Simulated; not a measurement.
Results of a calculation; reference values are marked as such.
Kinetic energies: the exact non-interacting value of the Kohn-Sham orbitals and orbital-free approximations, in hartree. Species: Kr [Kr]; Os3+ [Xe] 4f14 5d5; No [Rn] 5f14 7s2. Level of theory: non-relativistic Kohn-Sham, exchange-only B88, spin-polarised, spherical densities, point nucleus (a radial shooting solver on a logarithmic mesh with Libxc functionals). Every spin shell is full or empty, so the densities are truly spherical. Functionals are evaluated on that one density, not self-consistently.

[
 {"functional": "exact", "Kr": "2752.10", "Os3+": "16289.3", "No": "32789.9"},
 {"functional": "Thomas-Fermi", "Kr": "2590.4", "Os3+": "15520", "No": "31394"},
 {"functional": "von Weizsacker", "Kr": "1275.2", "Os3+": "5871.7", "No": "10691"},
 {"functional": "TF + vW", "Kr": "3865.7", "Os3+": "21392", "No": "42086"},
 {"functional": "TF + vW/9", "Kr": "2732.1", "Os3+": "16173", "No": "32582"},
 {"functional": "TF + vW/5", "Kr": "2845.5", "Os3+": "16694", "No": "33532"},
 {"functional": "LC94", "Kr": "2753.1", "Os3+": "16288", "No": "32803"},
 {"functional": "revAPBEK", "Kr": "2761.1", "Os3+": "16316", "No": "32847"},
 {"functional": "Perdew 92", "Kr": "2732.4", "Os3+": "16174", "No": "32584"},
 {"functional": "Thakkar", "Kr": "2738.8", "Os3+": "16161", "No": "32516"}
]

Run times: 3 timed runs behind this needed 0.19 to 0.36 s of wall time each, on one thread (processor not recorded).
